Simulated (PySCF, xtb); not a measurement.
NMP (C5H9NO), SMILES C1(=O)CCCN1C.

GFN2-xTB run with xtb at its own geometry gives an orbital gap of 5.14 eV and a dipole moment of 4.44 D.

Geometry: B3LYP-D3(BJ)/def2-SVP. One conformer was computed; it need not be the lowest.

Task: What does PBE0/def2-TZVP (PySCF) give? (An estimate is asked for; the answer gives what the named calculation found.)

Result: gap 7.72 eV (levels -6.90 and 0.81 eV), dipole 3.93 D.
